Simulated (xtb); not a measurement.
The xtb input:
```
$ xtb mol.xyz --gfn 1 --chrg 1 --uhf 1 --etemp 10000 --json

# file mol.xyz
15

O      1.58426261     0.87244591    -0.69385620
S      0.62846265     0.41611043     0.25219912
O      0.77092695     0.68694499     1.63898277
C     -1.10509964     0.92985171    -0.31407686
C     -1.57533113    -0.32285741    -0.99232587
C     -1.15979275    -1.48809120    -0.10526657
C      0.33548013    -1.43942329     0.00523214
H     -1.60648182     1.16065827     0.62430257
H     -1.01402086     1.80610178    -0.95092812
H     -2.66486713    -0.26981489    -1.11531638
H     -1.13880551    -0.41867607    -1.98892930
H     -1.45046683    -2.45498247    -0.53614791
H     -1.62989171    -1.41450173     0.87786405
H      0.76419537    -1.97151335     0.85067432
H      0.87187997    -1.64704436    -0.91909486
```

Question: What does this run give for the Mulliken partial charges in atom order, total energy (a free energy at this electronic temperature)?

Answer: 
```json
{
  "partial_charges_in_atom_order": "O1 -0.25, S2 0.48, O3 -0.25, C4 0.04, C5 -0.03, C6 -0.03, C7 0.04, H8 0.13, H9 0.14, H10 0.13, H11 0.11, H12 0.13, H13 0.11, H14 0.14, H15 0.13",
  "total energy (a free energy at this electronic temperature)": "-25.2840 Eh"
}
```
